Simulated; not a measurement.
Values are calculated unless marked as measured or tabulated.
Exchange-correlation energy per electron (eV) across the periodic table, neutral atoms in their NIST ground configurations, period by period with the f blocks last; some elements are not shown. Code: a radial shooting solver on a logarithmic mesh with Libxc functionals. Model: Dirac Kohn-Sham, PBE, spin-unpolarised, spherical densities, finite nucleus; open shells fill j = l - 1/2 first; Fermi nuclear charge, rms radius of each element as measured or else 0.836 A^(1/3) + 0.57 fm.

He -14.23
Li -16.21  Be -18.50  B -20.68  C -23.03  N -25.53  O -28.15  F -30.88  Ne -33.72
Mg -37.05  Al -38.59  Si -40.14  P -41.72  S -43.32  Cl -44.95  Ar -46.60
K -47.79  Ca -48.97  Sc -50.39  Ti -51.88  V -53.40  Cr -55.15  Mn -56.55  Fe -58.17  Co -59.82  Ni -61.50  Cu -63.42  Zn -64.92  Ga -66.31  Ge -67.67  As -69.02  Se -70.35  Br -71.68  Kr -73.01
Rb -74.13  Sr -75.24  Zr -77.61  Nb -78.90  Mo -80.14  Tc -81.29  Ru -82.66  Rh -83.93  Pd -85.33  Ag -86.52  Cd -87.69  In -88.81  Sn -89.92  Sb -91.03  Te -92.13  I -93.23  Xe -94.34
Cs -95.32  Ba -96.31  Lu -115.8  Hf -117.0  Ta -118.3  W -119.5  Re -120.8  Os -122.0  Ir -123.3  Pt -124.6  Au -125.9  Hg -127.1  Tl -128.3  Pb -129.5  Bi -130.7  Po -131.9  At -133.0  Rn -134.2
Fr -135.4  Ra -136.5  Lr -157.0  Rf -158.5  Db -160.0  Sg -161.4  Bh -162.9  Hs -164.5
La -97.33  Ce -98.55  Pr -99.93  Nd -101.2  Pm -102.5  Sm -103.7  Eu -105.0  Gd -106.2  Tb -107.7  Dy -109.0  Ho -110.4  Er -111.8  Tm -113.1  Yb -114.5
Ac -137.7  Th -138.9  Pa -140.2  U -141.5  Np -142.8  Pu -144.2  Am -145.6  Cm -146.9  Bk -148.3  Cf -149.7  Es -151.2  Fm -152.6  Md -154.1  No -155.6

Time and hardware: 105 timed runs behind this needed 0.03 to 3.9 s of wall time each (median 0.15 s), on one thread (processor not recorded).
